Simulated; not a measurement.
`[CH3][Sn]([NH2])([OH])[F]` + HCl → `[CH3][Sn]([OH])([F])[Cl]` + NH₃  (ligand exchange at the Sn–N bond)

Gas-phase electronic energies from the program, PBE0-D4/def2-TZVP geometries. CCSD(T)/CBS is the MP2 limit (def2-TZVPP, def2-QZVPP) plus CCSD(T) − MP2 in def2-TZVPP, frozen cores. This one scheme is used for every species. Functionals use def2-TZVPP. Elements past krypton have def2 core potentials. For Sn outer-core shells are correlated without core-valence functions, which leaves a few kJ/mol of doubt a bond. Each species was taken in one conformer, which may not be the lowest.

`[CH3][Sn]([NH2])([OH])[F]`:

```xyz
11

C     0.245   -1.753   -0.359
Sn    0.194    0.311    0.083
N    -1.611    1.049    0.530
O     0.884    1.463   -1.333
F     1.456    0.630    1.516
H    -0.315   -2.306    0.395
H     1.282   -2.086   -0.362
H    -0.200   -1.919   -1.339
H    -2.029    0.682    1.375
H    -1.627    2.060    0.577
H     1.719    1.870   -1.084
```

HCl:

Cartesian coordinates in Å:
```
Cl -0.106 -0.361 0.517
H 0.106 0.361 -0.517
```

`[CH3][Sn]([OH])([F])[Cl]`:

```xyz
9

C    -0.716   -0.084   -1.336
Sn    0.061    0.110    0.612
O     1.977   -0.185    0.659
F    -0.214    1.882    1.279
Cl   -0.931   -1.228    2.218
H    -1.159   -1.072   -1.447
H    -1.471    0.686   -1.484
H     0.100    0.046   -2.045
H     2.353   -0.155    1.543
```

NH₃:

```xyz
4

N     0.134   -0.193   -0.156
H     0.281   -0.342    0.835
H     0.450    0.746   -0.365
H    -0.866   -0.212   -0.314
```

(1) Is it downhill or uphill in electronic energy at CCSD(T)/CBS, and by how much? (Estimate.)

(2) What do these levels give: B97M-V, ωB97X-V, PBE, CAM-B3LYP, MP2/def2-SVP, MP2/CBS(def2)? (An estimate is asked.)

Largest T1 diagnostic among the species: 0.013.

Answers

(1) The program gave: Downhill: ΔE = -89.1 kJ/mol.

(2) The program gave: B97M-V -100.1, ωB97X-V -91.0, PBE -92.6, CAM-B3LYP -90.1, MP2/def2-SVP -91.2, MP2/CBS(def2) -91.1 kJ/mol.

Leaving LDA and LC-ωPBE aside and taking each functional with its dispersion term where it has one, the values, not all of them listed here, spread over 9.9 kJ/mol, from B97M-V to CAM-B3LYP-D4. LDA lies +6.4 kJ/mol from PBE without D4. From BLYP to BHLYP (50 % exact exchange), in def2-TZVPP and without D4, ΔE moves by −3.4 kJ/mol.

Wall-clock times of runs on species here (2 to 11 atoms): PBE0-D4/def2-TZVPP single point (4 runs), 0.2 to 2.8 s each on 2 to 4 threads; CAM-B3LYP-D4/def2-TZVPP single point (4 runs), 0.25 to 3.5 s each on 2 to 4 threads; B97M-V/def2-TZVPP single point (4 runs), 0.7 to 8.5 s each on 2 to 4 threads; CCSD(T)/def2-QZVPP single point (2 runs), 0.95 to 10 s each on 2 threads; PBE0-D4/def2-TZVP relaxation (4 runs), 0.65 s to 1.7 min each on 2 to 4 threads; CCSD(T)/def2-TZVPP single point (4 runs), 0.25 s to 3.9 min each on 2 to 4 threads. They ran on various AMD EPYC, Arm Neoverse and Intel Xeon processors (where recorded). Some hosts were shared, and the program was a development build.
